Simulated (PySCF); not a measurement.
Two species compared at the same levels of theory.

First species: C5H10OS2Si.
SMILES: `C=C([SiH2]OC(C)=S)SC`

Second species: C₅H₇N.
SMILES: `Cn1cccc1`

Levels: PBE0/pcSseg-1 for dipole moment, HOMO energy, LUMO energy and HOMO–LUMO gap; GFN2-xTB for rotational constant A and rotational constant C. Geometries: GFN2-xTB. Each species is one conformer at its optimised geometry, gas phase, non-relativistic unless stated. Electronic properties by PySCF.

The conformers computed, where there is a choice (atom-mapped SMILES and torsion angles):
- `[CH2:1]=[C:2]([SiH2:3][O:4][C:5]([CH3:6])=[S:7])[S:8][CH3:9]`: C1–C2–Si3–O4 -14°, C2–Si3–O4–C5 77°, Si3–O4–C5–C6 180°, C1–C2–S8–C9 -3°

```json
{"property": "dipole moment", "column X": "2.14 D", "column Y": "2.29 D"}
{"property": "HOMO energy", "column X": "-6.37 eV", "column Y": "-6.02 eV"}
{"property": "LUMO energy", "column X": "-1.52 eV", "column Y": "1.06 eV"}
{"property": "HOMO–LUMO gap", "column X": "4.85 eV", "column Y": "7.08 eV"}
{"property": "rotational constant A", "column X": "2.244 GHz", "column Y": "8.909 GHz"}
{"property": "rotational constant C", "column X": "0.441 GHz", "column Y": "2.613 GHz"}
```

Question: Which column belongs to which species?

Answer: Column X is the first species and column Y the second. The first has 19 atoms and 94 electrons, the second 13 and 44.

Question: How does each property change from the first species to the second?

Answer: dipole moment +0.15 D; HOMO energy +0.35 eV; LUMO energy +2.58 eV; HOMO–LUMO gap +2.23 eV; rotational constant A +6.665 GHz; rotational constant C +2.172 GHz.

On the first: The dipole matches unit charges of opposite sign 0.45 Å apart (1 e·Å = 4.8032 D). A dipole of 2.14 D is allowed in C1, and pure rotational transitions are dipole-allowed.

On the second: The dipole equals about 7.6 × 10⁻³⁰ C·m (1 D = 3.33564 × 10⁻³⁰ C·m).

Timing: of two timed runs behind this (PBE0/pcSseg-1 NMR shielding; inputs of 13 to 19 atoms), the shorter took 12 s of wall time and the longer 90 s, on one thread of Arm Neoverse N1 (where recorded). Some hosts were shared with other jobs.
